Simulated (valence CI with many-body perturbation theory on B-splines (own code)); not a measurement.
Values are calculated unless marked as measured or tabulated.
Energy levels of Rf²²⁺

Method: relativistic CI+MBPT: four valence electrons over a frozen Dirac-Fock core [Xe] 4f14 5d10, a basis of 7 s, 7 p, 7 d, 7 f, 4 g, 2 h functions for each j, with the one-electron correlation potential Σ1 (screened to all orders), the two-electron term Σ2, the three-electron term Σ3, Breit, model QED; selected single and double excitations, second order for the rest, scaled by the run's own slope (own B-spline code, finite nucleus).

No measured spectrum was set against this ion. As an estimate, terms of the open shell hold to a few per cent of their energy, and close levels can change places; configurations with another count of f electrons can be misplaced by thousands of cm⁻¹. The start configuration was taken from a lighter ion of the sequence.

Levels 181 to 209 of 209, with energies above the lowest level, (5f5/2^2 6s^2) J=4. "Leading %" is the weight of the configuration and term that name the level; weights of strongly mixed levels are sums over their largest components and can fall short. In the jj column 3d3/2^4 stands for four electrons in 3d with j = 3/2.

| No. | Configuration | Term | J | E (eV) | Leading % | g | Second component | Leading jj |
| --- | --- | --- | --- | --- | --- | --- | --- | --- |
| 181 | 5f4 | 3I | 5 | 42.348 | 32 | 1.066 | 21 % 5f4 3G | 5f5/2 5f7/2^3 (73 %) |
| 182 | 5f2 6s 6p | 3F° | 4 | 42.392 | 26 | 1.165 | 24 % 5f2 6s 6p 5D° | 5f5/2 5f7/2 6s 6p1/2 (96 %) |
| 183 | 5f4 | 1G | 4 | 42.414 | 29 | 1.048 | 24 % 5f4 3F | 5f5/2^2 5f7/2^2 (58 %) |
| 184 | 5f2 6s 6p | 3G° | 3 | 42.421 | 40 | 1.009 | 12 % 5f2 6s 6p 3F° | 5f5/2 5f7/2 6s 6p1/2 (92 %) |
| 185 | 5f2 6s 6p | 5P° | 1 | 42.494 | 44 | 1.974 | 26 % 5f2 6s 6p 3S° | 5f5/2 5f7/2 6s 6p1/2 (50 %) |
| 186 | 5f4 | 3F | 3 | 42.562 | 46 | 1.143 | 29 % 5f4 3D | 5f5/2^2 5f7/2^2 (48 %) |
| 187 | 5f4 | 3I | 6 | 42.769 | 35 | 1.062 | 34 % 5f4 3H | 5f5/2^2 5f7/2^2 (54 %) |
| 188 | 5f2 6s 6p | 3H° | 4 | 42.818 | 30 | 0.990 | 10 % 5f2 6s 6p 1G° | 5f5/2 5f7/2 6s 6p1/2 (93 %) |
| 189 | 5f4 | 3P | 2 | 42.973 | 28 | 1.110 | 24 % 5f4 3D | 5f5/2^2 5f7/2^2 (56 %) |
| 190 | 5f2 6s 6p | 3G° | 3 | 43.108 | 26 | 1.017 | 11 % 5f2 6s 6p 3F° | 5f5/2 5f7/2 6s 6p1/2 (94 %) |
| 191 | 5f4 | 3P | 1 | 43.279 | 58 | 1.249 | 24 % 5f4 3D | 5f5/2^2 5f7/2^2 (75 %) |
| 192 | 5f2 6s 6p | 3F° | 2 | 43.304 | 27 | 1.083 | 22 % 5f2 6s 6p 1D° | 5f5/2 5f7/2 6s 6p1/2 (97 %) |
| 193 | 5f4 | 1K | 7 | 43.327 | 48 | 1.056 | 44 % 5f4 3I | 5f5/2 5f7/2^3 (93 %) |
| 194 | 5f2 6s 6p | 3I° | 7 | 43.354 | 39 | 1.141 | 20 % 5f2 6s 6p 5H° | 5f5/2 5f7/2 6s 6p1/2 (75 %) |
| 195 | 5f4 | 3F | 4 | 43.532 | 28 | 1.144 | 19 % 5f4 3H | 5f5/2 5f7/2^3 (63 %) |
| 196 | 5f4 | 1N | 10 | 43.803 | 62 | 1.036 | 38 % 5f4 3M | 5f5/2 5f7/2^3 (88 %) |
| 197 | 5f2 6s 6p | 3K° | 6 | 43.977 | 37 | 1.061 | 25 % 5f2 6s 6p 5G° | 5f5/2 5f7/2 6s 6p1/2 (62 %) |
| 198 | 5f4 | 1G | 4 | 44.006 | 39 | 1.114 | 34 % 5f4 3F | 5f5/2 5f7/2^3 (68 %) |
| 199 | 5f4 | 3H | 6 | 44.143 | 43 | 1.115 | 21 % 5f4 5G | 5f5/2 5f7/2^3 (56 %) |
| 200 | 5f4 | 1D | 2 | 44.416 | 39 | 1.065 | 30 % 5f4 3D | 5f5/2 5f7/2^3 (58 %) |
| 201 | 5f4 | 3G | 3 | 44.518 | 59 | 0.900 | 28 % 5f4 3F | 5f5/2 5f7/2^3 (78 %) |
| 202 | 5f4 | 3H | 5 | 44.524 | 39 | 1.072 | 28 % 5f4 3G | 5f5/2 5f7/2^3 (71 %) |
| 203 | 5f4 | 3H | 4 | 44.580 | 29 | 1.043 | 21 % 5f4 1G | 5f5/2 5f7/2^3 (63 %) |
| 204 | 5f4 | 1I | 6 | 44.603 | 41 | 1.040 | 26 % 5f4 3H | 5f5/2 5f7/2^3 (79 %) |
| 205 | 5f2 6s 6p | 3D° | 3 | 44.739 | 28 | 1.217 | 19 % 5f2 6s 6p 5D° | 5f5/2 5f7/2 6s 6p1/2 (96 %) |
| 206 | 5f2 6s 6p | 3F° | 2 | 44.750 | 29 | 1.092 | 9 % 5f2 6s 6p 1D° | 5f5/2 5f7/2 6s 6p1/2 (85 %) |
| 207 | 5f2 6s 6p | 3F° | 4 | 44.811 | 32 | 1.209 | 18 % 5f2 6s 6p 5D° | 5f7/2^2 6s 6p1/2 (94 %) |
| 208 | 5f4 | 3G | 5 | 44.894 | 51 | 1.105 | 31 % 5f4 3H | 5f5/2 5f7/2^3 (57 %) |
| 209 | 5f2 6s 6p | 3D° | 1 | 44.999 | 46 | 0.968 | 16 % 5f2 6s 6p 3P° | 5f5/2 5f7/2 6s 6p1/2 (79 %) |

Where two levels of one J and parity lie close, their mixing, g and order are uncertain.

Timing: the run behind this took 6.7 min on one thread of Intel Xeon at 2.3 GHz. The host was shared with other jobs, which can slow a run.
